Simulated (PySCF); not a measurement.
# Working with the constants of AcN

LC-ωPBE constants of AcN, triplet, about 0.2 electrons in the 5f shell (Mulliken) (Ac ANO-RCC-VDZP, N ANO-RCC-VDZP; spin-free X2C with a Gaussian nucleus (PySCF 2.14); masses 227.0277 and 14.0031 u):

| Quantity | Value |
| --- | --- |
| ωe | 776.5 cm⁻¹ |
| ωexe | 1.75 cm⁻¹ |
| Be | 0.31833 cm⁻¹ |
| αe | 0.00117 cm⁻¹ |
| D (centrifugal) | 2.14e-07 cm⁻¹ |
| De to Ac (6d1 7s2) + N | 3.86 eV |

**Question.** Give the vibrational terms G(v) and spacings up to v = 3.

**Answer.** G(v) = ωe(v+½) − ωexe(v+½)².

| v | G(v) (cm⁻¹) | G(v) − G(v−1) | Bv (cm⁻¹) |
| --- | --- | --- | --- |
| 0 | 388 |  | 0.3177 |
| 1 | 1161 | 773 | 0.3166 |
| 2 | 1930 | 770 | 0.3154 |
| 3 | 2696 | 766 | 0.3142 |

Spin–orbit coupling is left out, which matters for elements this heavy, above all for dissociation energies. The state is the lowest single determinant that the PBE0 search found; with open d or f shells the true ground state can be another one.
